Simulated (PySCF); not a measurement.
The multiplicity was assumed; other spin states weren't computed. def2 core potentials replace the inner electrons of Zr.

B3LYP has the VWN-RPA correlation part, as in Gaussian. Delta-SCF ions had no search for a lower state. Excitations are Tamm–Dancoff values on a coarser integration grid. The basis has no diffuse functions, so Rydberg states are missing or too high.

Z-matrix (Å, degrees):
```
Zr
O 1 1.7599
C 1 2.4461 2 130.65
H 3 1.0943 1 132.92 2 0.01
C 3 1.4207 4 112.35 1 -87.34
H 5 1.0943 3 112.35 4 0.00
C 5 1.4207 6 112.35 3 -174.68
H 7 1.0943 5 112.35 6 0.00
C 7 1.4207 8 112.35 5 -174.68
H 9 1.0943 7 112.35 8 0.00
C 9 1.4207 10 112.35 7 -174.68
H 11 1.0943 9 112.35 10 0.00
C 11 1.4207 12 112.35 9 -174.68
H 13 1.0943 11 112.35 12 0.00
C 13 1.4207 14 112.35 11 -174.68
H 15 1.0943 13 112.35 14 0.00
C 15 1.4207 16 112.35 13 -174.68
H 17 1.0943 15 112.35 16 0.00
```
Charge 0, spin multiplicity 1.

Task: What is the computed dipole moment, LUMO, total energy, T1 excitation (TDA), HOMO, charge on the central atom (Mulliken), vertical ionisation energy (Delta-SCF) and S1 excitation (TDA) (PySCF with B3LYP-D3(BJ)/def2-TZVP // r2SCAN-D4/def2-SVP)?

Result: 
The dipole moment comes out as 3.22 D. The LUMO is -0.91 eV, the total energy comes out as -11761.46 eV and the T1 excitation (TDA) is 4.33 eV. The HOMO is -6.44 eV and the charge on the central atom (Mulliken) comes out as 1.14 e. The vertical ionisation energy (Delta-SCF) is 8.23 eV and the S1 excitation (TDA) is 4.59 eV.
